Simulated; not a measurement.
Rn19+, configuration [Kr] 4d10 4f14 5s2 5p5 (the NIST ground configuration).

All-electron calculation, Dirac Kohn-Sham, PBE, spin-unpolarised, spherical densities, finite nucleus; open shells are shared between the two j in proportion to 2j + 1; Fermi nuclear charge, rms radius 5.6915 fm. Program: a radial shooting solver on a logarithmic mesh with Libxc functionals.

Energy parts (Ry):
part                        energy
total                  -46968.5372
kinetic                 55682.4761
electron-nucleus      -117575.8383
Hartree                 15741.2994
exchange-correlation     -816.4744

Orbitals (lengths in bohr, moments of r in powers of bohr; <r^-3> diverges for s and p1/2; r(max) is where P^2 peaks):
orbital,occ.,eigenvalue (Ry),r(max),<r^-3>,<r>
1s1/2,2,-7260.730,0.009126,-,0.01505
2s1/2,2,-1346.795,0.05366,-,0.06252
2p1/2,2,-1297.763,0.03889,-,0.05102
2p3/2,4,-1095.559,0.04707,27710,0.06044
3s1/2,2,-353.4471,0.1510,-,0.1625
3p1/2,2,-331.0550,0.1403,-,0.1531
3p3/2,4,-285.2570,0.1567,6686,0.1702
3d3/2,4,-248.6936,0.1211,1182,0.1473
3d5/2,6,-239.0917,0.1256,943.0,0.1525
4s1/2,2,-107.1530,0.3375,-,0.3554
4p1/2,2,-97.23282,0.3341,-,0.3549
4p3/2,4,-85.62536,0.3664,1709,0.3894
4d3/2,4,-69.49933,0.3555,279.3,0.3890
4d5/2,6,-67.31851,0.3651,217.7,0.3995
4f5/2,6,-46.23031,0.3159,51.47,0.3949
4f7/2,8,-45.69113,0.3201,48.62,0.4001
5s1/2,2,-42.89560,0.7008,-,0.7262
5p1/2,1.66667,-39.02018,0.7213,-,0.7513
5p3/2,3.33333,-36.01460,0.7815,453.0,0.8094

The highest occupied level is 5p3/2 at -490.00 eV. Summed over all electrons, <r^2> = 10.87 bohr^2, which gives a Langevin (diamagnetic) susceptibility term of -8.61 x 10^-6 cm^3/mol. For comparison, the ionisation energy in NIST's Atomic Spectra Database is 520 eV (theoretical). In exact Kohn-Sham theory the highest level is minus the ionisation energy, but local and semilocal functionals leave it too shallow, through self-interaction and a potential that decays too fast; potentials with the right tail come closer. The density falls to 0.001 e/bohr^3 at r = 1.76 bohr. The electron density at the nucleus is 3.76e+06 e/bohr^3.

Beside tabulated values, note that spin-unpolarised runs miss the spin-polarisation part of the exchange energy of open shells.

Run time: the calculation behind this took 0.13 s of wall time on one thread (processor not recorded).
